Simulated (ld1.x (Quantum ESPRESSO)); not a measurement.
## K (Z = 19): ultrasoft pseudisation with revPBE, scalar-relativistic reference atom.

* Element: potassium
* Generator: ld1.x (Quantum ESPRESSO) 7.5
* Type: ultrasoft
* Functional: revPBE
* Relativity: scalar-relativistic
* Frozen core: [Ne]
* Valence charge: 9
* Reference configuration: 3s2 3p6 4s0.75 4p0.25
* Partial waves: 3s (bound): rcut 2.10, rcutus 2.30 bohr; 4s (bound): rcut 2.10, rcutus 2.30 bohr; 3p (bound): rcut 2.00, rcutus 2.15 bohr; 4p (bound): rcut 2.00, rcutus 2.15 bohr; 3d channel at 0.15 Ry: rcut 1.60, rcutus 2.20 bohr; 3d channel at 1.75 Ry: rcut 1.60, rcutus 2.20 bohr
* Local potential: all-electron potential smoothed inside 2.10 bohr (lloc = -1)
* Core correction: none
* Augmentation charge: PSQ, inside the norm-conserving radii

All-electron outer shells of the reference configuration (revPBE, scalar-relativistic, ld1.x):

```json
{"shell": "2p", "level (eV)": "-280.48", "outermost node (bohr)": "–", "outermost maximum (bohr)": "0.26"}
{"shell": "3s", "level (eV)": "-35.78", "outermost node (bohr)": "0.48", "outermost maximum (bohr)": "1.08"}
{"shell": "3p", "level (eV)": "-19.21", "outermost node (bohr)": "0.45", "outermost maximum (bohr)": "1.15"}
{"shell": "4s", "level (eV)": "-2.45", "outermost node (bohr)": "1.58", "outermost maximum (bohr)": "4.23"}
{"shell": "4p", "level (eV)": "-0.97", "outermost node (bohr)": "1.87", "outermost maximum (bohr)": "5.79"}
```

(1) Is the overlap operator S = 1 + Σ q|β⟩⟨β| positive definite (Bessel basis up to 400 Ry)?

(2) Tests: 3s2 3p6 4s1 4p0; 3s2 3p6 4s0 4p0; 3s2 3p6 4s0.5 4p0; 3s1 3p6 4s1 4p0; 3s2 3p5 4s1 4p0; 3s2 3p6 4s0 4p1. Which has the largest error in its energy relative to the reference configuration, and how large is it?

Results:

(1) No: its lowest eigenvalue is -0.009, in the s channel, so the generalised eigenproblem breaks down once the basis is large enough.

(2) 3s1 3p6 4s1 4p0, with -83 meV (all-electron minus pseudo) on +41.67 eV.

The ghost test of this file was not conclusive. Its overlap operator is not positive definite in a basis up to 400 Ry (lowest eigenvalue s -0.01), so the file is unfit for use: the generalised eigenproblem breaks down once the basis is large enough, and its test numbers describe a broken file.

Cost: the run behind this needed 1.6 s of wall time on one thread (processor not recorded).
